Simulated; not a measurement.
Input (HF/def2-QZVPP):
A basis named .json is the Basis Set Exchange file of that set.

Input:
```yaml
crystal:
  periodic: [false, false, false]
  atoms:
    - {symbol: Zn, position_ang: [-0.37282179, -0.67969828, -0.28983161]}
    - {symbol: S, position_ang: [0.60743641, 1.24061584, 0.46642525]}
    - {symbol: H, position_ang: [1.46567121, 0.54109494, 1.23214432]}
basis:
  gaussian:
    orbitals: def2-QZVPP.json
hamiltonian:
  xc: hf
magnetization: {spin_polarized: true, initial_magnetization: 1}
```

Output:

```
Functional definition: HF
integrals: 0.11 GiB planned
1269 factors; their error is unknown
mean field: 0.92 GiB planned
mean field evaluation 1: about -59210.1373 eV, gradient 1.1e1 eV
mean field evaluation 2: about -59211.0733 eV, gradient 6.9e0 eV
mean field evaluation 4: about -59211.3653 eV, gradient 1.4e0 eV
mean field evaluation 8: about -59211.4119 eV, gradient 1.5e-1 eV
mean field evaluation 16: about -59211.8451 eV, gradient 1.5e-5 eV
mean field -59211.84507903 eV, -2175.9951714243 hartree, gradient 1.5e-5 eV, S^2 0.759739; 0 other end points of the search recorded, 0 dependent functions left out
reference -59211.84507903 eV, -2175.9951714243 hartree; 24, 23 occupied and 176, 177 virtual orbitals, 1269 factors
Total energy: -59211.84507903 eV, -2175.9951714243 hartree
```

The spin state was set by rule; other spins were not relaxed.
